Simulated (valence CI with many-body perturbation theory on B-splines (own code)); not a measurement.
# Th XX: E2, M1 decay

Computed by configuration interaction combined with many-body perturbation theory (CI+MBPT): three valence electrons over a frozen Dirac-Fock core [Xe] 4f14, a basis of 7 s, 7 p, 8 d, 6 f, 4 g, 1 h functions for each j, with the one-electron correlation potential Σ1 (screened to all orders), the two-electron term Σ2, the three-electron term Σ3, Breit, model QED; selected single and double excitations, second order for the rest, scaled by the run's own slope (own B-spline code, finite nucleus).

No measured spectrum was set against this ion. As an estimate, terms of the open shell hold to 2 to 4 % of their energy, and close levels can change places. Excitations out of the core, of the other parity, are not computed and may begin above about 72.4 eV (a cautious bound); beyond it only levels of the ground parity were kept, without lifetimes.

Lines 1 to 50 of 120 in falling wavelength, among levels below 72.35 eV, chosen from the decays that carry over 1 % of a level's rate. Wavelengths and rates use the calculated energies, so an error of 3000 cm⁻¹ moves a line at 5036 nm by 150 % and its rate by three times that or more. Electric multipoles are in the length gauge, E1 and E2 with the static RPA response of the core. Weak lines are less certain than strong ones. Lines between different terms over intervals too small for the method are left out, as are lines whose strength nearly cancels. Intervals below about 3000 cm⁻¹, as at the head of this list, are uncertain by tens of per cent.

Levels are named by their leading jj configuration (3d3/2^4 stands for four electrons in 3d with j = 3/2), which in mixed levels can hold well under half, so a name can repeat and another be missing. Letters in brackets count levels of one name in rising energy.

| λ vac (nm) | Upper | Lower | Type | A (s⁻¹) | Branch % |
| --- | --- | --- | --- | --- | --- |
| 5036 | (5d3/2^2 5d5/2) J=9/2 | (5d3/2^2 5d5/2) J=7/2 | M1 | 6.21e-02 | 99.8 |
| 616.2 | (5d3/2^2 5d5/2) J=7/2 | (5d3/2^2 5d5/2) J=5/2 [a] | M1 | 6.84e+01 | 94.3 |
| 507.2 | (5d3/2 5d5/2^2) J=5/2 [b] | (5d3/2 5d5/2^2) J=3/2 [a] | M1 | 5.52e+01 | 1.4 |
| 283.7 | (5d3/2 5d5/2^2) J=3/2 [a] | (5d3/2^2 5d5/2) J=5/2 [b] | M1 | 1.35e+02 | 1.1 |
| 281.1 | (5d3/2^2 5d5/2) J=5/2 [b] | (5d3/2^2 5d5/2) J=7/2 | M1 | 4.20e+01 | 4.1 |
| 272.9 | (5d5/2^3) J=3/2 | (5d3/2 5d5/2^2) J=3/2 [b] | M1 | 2.15e+02 | 1.6 |
| 270.1 | (5d3/2 5d5/2^2) J=7/2 [b] | (5d3/2 5d5/2^2) J=7/2 [a] | M1 | 1.11e+02 | 3.4 |
| 241.8 | (5d3/2^2 5d5/2) J=5/2 [b] | (5d3/2^2 5d5/2) J=3/2 | M1 | 3.18e+02 | 31.2 |
| 226.9 | (5d3/2 5d5/2^2) J=5/2 [a] | (5d3/2^2 5d5/2) J=5/2 [b] | M1 | 8.80e+02 | 14.8 |
| 215.9 | (5d3/2 5d5/2^2) J=3/2 [b] | (5d3/2 5d5/2^2) J=1/2 | M1 | 3.29e+02 | 3.9 |
| 197.1 | (5d3/2 5d5/2^2) J=3/2 [b] | (5d3/2 5d5/2^2) J=3/2 [a] | M1 | 5.35e+02 | 6.3 |
| 193.1 | (5d3/2^2 5d5/2) J=5/2 [b] | (5d3/2^2 5d5/2) J=5/2 [a] | M1 | 7.67e+01 | 7.5 |
| 187.7 | (5d5/2^3) J=5/2 | (5d3/2 5d5/2^2) J=3/2 [b] | M1 | 6.06e+02 | 3.3 |
| 181.9 | (5d3/2 5d5/2^2) J=5/2 [b] | (5d3/2^2 5d5/2) J=5/2 [b] | M1 | 1.43e+03 | 35.2 |
| 180.2 | (5d5/2^3) J=9/2 | (5d3/2 5d5/2^2) J=11/2 | M1 | 3.79e+02 | 3.0 |
| 176.8 | (5d3/2 5d5/2^2) J=7/2 [a] | (5d3/2^2 5d5/2) J=7/2 | M1 | 1.80e+03 | 18.2 |
| 176.4 | (5d3/2^2 5d5/2) J=5/2 [a] | (5d3/2^3) J=3/2 | M1 | 4.82e+03 | 100.0 |
| 172.4 | (5d3/2 5d5/2^2) J=7/2 [b] | (5d3/2^2 5d5/2) J=5/2 [b] | M1 | 3.22e+02 | 9.7 |
| 162.6 | (5d3/2 5d5/2^2) J=9/2 | (5d3/2^2 5d5/2) J=9/2 | M1 | 3.45e+03 | 61.3 |
| 157.5 | (5d3/2 5d5/2^2) J=9/2 | (5d3/2^2 5d5/2) J=7/2 | M1 | 2.18e+03 | 38.6 |
| 148.9 | (5d3/2^2 5d5/2) J=3/2 | (5d3/2^3) J=3/2 | M1 | 3.98e+03 | 99.6 |
| 147.8 | (5d5/2^3) J=3/2 | (5d3/2 5d5/2^2) J=5/2 [b] | M1 | 4.29e+02 | 3.2 |
| 146.2 | (5d3/2 5d5/2^2) J=3/2 [a] | (5d3/2^2 5d5/2) J=1/2 | M1 | 1.29e+03 | 10.1 |
| 139.5 | (5d5/2^3) J=9/2 | (5d3/2 5d5/2^2) J=9/2 | M1 | 4.98e+03 | 39.8 |
| 137.4 | (5d3/2 5d5/2^2) J=1/2 | (5d3/2^2 5d5/2) J=1/2 | M1 | 7.45e+03 | 93.5 |
| 137.4 | (5d3/2 5d5/2^2) J=7/2 [a] | (5d3/2^2 5d5/2) J=5/2 [a] | M1 | 8.08e+03 | 81.7 |
| 137.1 | (5d3/2^2 5d5/2) J=7/2 | (5d3/2^3) J=3/2 | E2 | 4.16e+00 | 5.7 |
| 132.7 | (5d3/2^2 5d5/2) J=1/2 | (5d3/2^3) J=3/2 | M1 | 1.49e+03 | 97.8 |
| 132.7 | (5d3/2^2 5d5/2) J=1/2 | (5d3/2^3) J=3/2 | E2 | 2.12e+01 | 1.4 |
| 130.6 | (5d3/2 5d5/2^2) J=3/2 [a] | (5d3/2^2 5d5/2) J=3/2 | M1 | 7.55e+03 | 59.2 |
| 128.7 | (5d3/2 5d5/2^2) J=11/2 | (5d3/2^2 5d5/2) J=9/2 | M1 | 2.44e+03 | 98.9 |
| 127.3 | (5d5/2^3) J=3/2 | (5d3/2 5d5/2^2) J=5/2 [a] | M1 | 4.49e+03 | 34.0 |
| 127.2 | (5d5/2^3) J=9/2 | (5d3/2 5d5/2^2) J=7/2 [a] | M1 | 7.03e+03 | 56.1 |
| 125.6 | (5d3/2 5d5/2^2) J=5/2 [a] | (5d3/2^2 5d5/2) J=7/2 | M1 | 2.89e+02 | 4.9 |
| 123.5 | (5d3/2 5d5/2^2) J=1/2 | (5d3/2^2 5d5/2) J=3/2 | M1 | 3.98e+02 | 5.0 |
| 123.1 | (5d5/2^3) J=5/2 | (5d3/2 5d5/2^2) J=7/2 [b] | M1 | 1.79e+03 | 9.6 |
| 120.5 | (5d5/2^3) J=3/2 | (5d3/2 5d5/2^2) J=1/2 | M1 | 2.90e+03 | 21.9 |
| 118.7 | (5d5/2^3) J=5/2 | (5d3/2 5d5/2^2) J=5/2 [b] | M1 | 2.84e+03 | 15.3 |
| 117.1 | (5d3/2 5d5/2^2) J=5/2 [a] | (5d3/2^2 5d5/2) J=3/2 | M1 | 4.02e+03 | 67.6 |
| 116.3 | (5d3/2 5d5/2^2) J=3/2 [b] | (5d3/2^2 5d5/2) J=5/2 [b] | M1 | 4.34e+03 | 51.0 |
| 114.9 | (5d3/2 5d5/2^2) J=3/2 [a] | (5d3/2^2 5d5/2) J=5/2 [a] | M1 | 3.59e+03 | 28.1 |
| 114.5 | (5d5/2^3) J=3/2 | (5d3/2 5d5/2^2) J=3/2 [a] | M1 | 4.78e+03 | 36.2 |
| 110.5 | (5d3/2 5d5/2^2) J=5/2 [b] | (5d3/2^2 5d5/2) J=7/2 | M1 | 2.22e+03 | 54.7 |
| 109.2 | (5d3/2 5d5/2^2) J=7/2 [b] | (5d3/2^2 5d5/2) J=9/2 | M1 | 1.23e+03 | 37.2 |
| 106.8 | (5d3/2 5d5/2^2) J=7/2 [b] | (5d3/2^2 5d5/2) J=7/2 | M1 | 1.29e+03 | 38.9 |
| 105.1 | (5d5/2^3) J=5/2 | (5d3/2 5d5/2^2) J=5/2 [a] | M1 | 4.56e+03 | 24.5 |
| 104.3 | (5d3/2 5d5/2^2) J=5/2 [a] | (5d3/2^2 5d5/2) J=5/2 [a] | M1 | 5.77e+02 | 9.7 |
| 96.17 | (5d5/2^3) J=5/2 | (5d3/2 5d5/2^2) J=3/2 [a] | M1 | 5.25e+03 | 28.2 |
| 93.67 | (5d3/2 5d5/2^2) J=5/2 [b] | (5d3/2^2 5d5/2) J=5/2 [a] | M1 | 2.80e+02 | 6.9 |
| 92.17 | (5d3/2^2 5d5/2) J=5/2 [b] | (5d3/2^3) J=3/2 | M1 | 5.65e+02 | 55.5 |

The run behind this took 75 s of wall time on one thread of Intel Xeon at 2.3 GHz. The host was shared with other jobs, which can slow a run.
